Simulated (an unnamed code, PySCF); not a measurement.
Process, species as SMILES: FSF -> FSF as triplet, charge 0 (to the triplet)

Wanted: adiabatic triplet-singlet gap, E(triplet) - E(singlet) (0 K, with zero-point energies), in eV. Set-up: spin-orbit terms left out; dispersion terms only where a functional's name holds one; six Cartesian d functions in 6-31G* and its kin unless marked 5d; open shells spin-unrestricted; non-relativistic. First-principles rows: single points at B3LYP-D3(BJ) geometries (unnamed code), with unscaled harmonic terms from B3LYP/6-31G* at its own minima. Levels can end on unlike triplets.

```json
[
 {"species": "FSF", "coefficient": "-1", "E at M06-2X/6-31G* (5d) (PySCF), Eh": "-597.68920", "E at M06-2X/def2-TZVPD (PySCF), Eh": "-597.84403", "zero-point energy, kcal/mol": "2.81"},
 {"species": "FSF as triplet, charge 0", "coefficient": "+1", "E at M06-2X/6-31G* (5d) (PySCF), Eh": "-597.60304", "E at M06-2X/def2-TZVPD (PySCF), Eh": "-597.76184", "zero-point energy, kcal/mol": "2.06"}
]
```

 1 Eh = 27.2114 eV and 1 eV = 23.0605 kcal/mol.

Problem. Compute it at each level from the table.

Solution. 
- M06-2X/6-31G* (5d): the sum of coefficient times E is 0.08616 Eh, or 2.345 eV; the thermal terms add -0.033. Result: 2.31 eV.
- M06-2X/def2-TZVPD: the sum of coefficient times E is 0.08219 Eh, or 2.237 eV; the thermal terms add -0.033. Result: 2.20 eV.
